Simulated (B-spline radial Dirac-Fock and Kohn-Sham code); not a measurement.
X-ray scattering factor of No⁶²⁺

System: nobelium as No⁶²⁺ in the configuration [Kr] 4d4.

Input of the calculation (task.json; shells as n, l, electrons):

```json
{"items": [{
  "Z": 102,
  "q": 62,
  "cfg": [[1, 0, 2], [2, 0, 2], [2, 1, 6], [3, 0, 2], [3, 1, 6], [3, 2, 10], [4, 0, 2], [4, 1, 6], [4, 2, 4]],
  "A": 259,
  "rrms": 5.8989,
  "do": ["scatter"],
  "s": [0.0, 0.09, 0.11, 0.13, 0.16, 0.19, 0.24, 0.29, 0.35, 0.43, 0.52, 0.64, 0.78, 0.95, 1.16, 1.42, 1.73, 2.11, 2.58, 3.15, 3.84, 4.69, 5.72],
  "pz": [0, 0.1, 0.14, 0.2, 0.29, 0.41, 0.59, 0.84, 1.2, 1.7, 2.4, 3.4, 4.9, 7.0, 9.9, 14.0, 20.0, 29.0, 41.0, 58.0, 83.0],
  "hv_scatter": [5000, 17479.3, 20000, 30000, 50000, 100000, 200000, 1000000]
}]}
```

Command: `python xray_run.py task.json out`

Method: Dirac-Fock orbitals of the configuration average with a finite nucleus. Computed with an atomic code on a B-spline grid. f₀ is the Fourier transform of the spherical electron density, S the Waller-Hartree incoherent function, and s = sin θ/λ.

```csv
s (Å⁻¹),f₀,S
0,40.000,0.000
0.09,39.923,0.069
0.11,39.886,0.103
0.13,39.840,0.144
0.16,39.759,0.218
0.19,39.660,0.306
0.24,39.460,0.484
0.29,39.216,0.701
0.35,38.867,1.008
0.43,38.310,1.492
0.52,37.570,2.124
0.64,36.417,3.084
0.78,34.877,4.323
0.95,32.808,5.922
1.16,30.102,7.920
1.42,26.777,10.298
1.73,23.180,12.903
2.11,19.597,15.741
2.58,16.382,18.720
3.15,13.652,21.597
3.84,11.092,24.309
4.69,8.535,27.003
5.72,6.450,29.625
```

f₀ starts at the number of electrons, 40, and has fallen to half at s ≈ 2.07 Å⁻¹. The sum of ⟨r²⟩ over the electrons is 1.286 bohr².
